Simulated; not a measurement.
Results of a calculation; reference values are marked as such.
Species: Cn I. Configuration: [Rn] 5f14 6d10 6f2 (a chosen configuration; the ground configuration is not known).

Level of theory: Dirac Kohn-Sham, PBE, spin-unpolarised, spherical densities, point nucleus; open shells fill j = l - 1/2 first (a radial shooting solver on a logarithmic mesh with Libxc functionals).

Energy parts (eV):
| part | energy |
|---|---|
| total | -1293174.94 |
| kinetic | 1894798.09 |
| electron-nucleus | -3627671.83 |
| Hartree | 458912.95 |
| exchange-correlation | -19214.15 |

Orbitals (lengths in bohr, moments of r in powers of bohr; <r^-3> diverges for s and p1/2; r(90%) holds 90 % of the orbital's charge):
orbital  occ.  eigenvalue (eV)      <r^2>  r(90%)       <r^4>    <r^-3>
1s1/2       2        -192976.6  0.0001385  0.0186   6.072e-08         -
2s1/2       2        -39227.04   0.001972  0.0647   7.292e-06         -
2p1/2       2        -37973.25   0.001280  0.0548   3.861e-06         -
2p3/2       4        -27064.97   0.002434  0.0728  0.00001174     74070
3s1/2       2        -10501.23    0.01309   0.158   0.0002647         -
3p1/2       2        -9950.631    0.01150   0.151   0.0002161         -
3p3/2       4        -7312.203    0.01751   0.184   0.0004812     20130
3d3/2       4        -6548.393    0.01281   0.163   0.0002893      3648
3d5/2       6        -6101.060    0.01432   0.171   0.0003536      2427
4s1/2       2        -3001.194    0.05902   0.327    0.004989         -
4p1/2       2        -2743.718    0.05758   0.326    0.004860         -
4p3/2       4        -1992.558    0.08178   0.387    0.009662      5903
4d3/2       4        -1621.429    0.07763   0.383    0.009151      1046
4d5/2       6        -1501.083    0.08446   0.399     0.01078     670.5
4f5/2       6        -1014.039    0.07236   0.381    0.008828     182.4
4f7/2       8        -978.6641    0.07536   0.388    0.009524     165.1
5s1/2       2        -783.4556     0.2287   0.636     0.07260         -
5p1/2       2        -671.0737     0.2386   0.653     0.08019         -
5p3/2       4        -456.4983     0.3356   0.774      0.1585      1678
5d3/2       4        -301.2062     0.3792   0.833      0.2104     268.5
5d5/2       6        -271.0820     0.4134   0.870      0.2503     168.3
5f5/2       6         -88.3936     0.5757    1.06      0.5552     33.68
5f7/2       8         -82.0876     0.6043    1.09      0.6147     29.91
6s1/2       2        -149.6612     0.9562    1.30       1.282         -
6p1/2       2        -110.0123      1.104    1.41       1.749         -
6p3/2       4         -65.8953      1.695    1.76       4.190     319.5
6d3/2       4         -23.1316      2.946    2.39       14.25     31.81
6d5/2       6         -19.7194      3.392    2.57       19.12     18.48
6f5/2       2          -0.6056      123.2    15.4       23820   0.01009
6f7/2       0          -0.6041      123.5    15.4       23950  0.009419

The highest occupied level is 6f5/2 at -0.606 eV. Summed over all electrons, <r^2> = 306.6 bohr^2, which gives a Langevin (diamagnetic) susceptibility term of -243 x 10^-6 cm^3/mol.

The calculation behind this took 0.29 s (wall time) on one thread (processor not recorded).
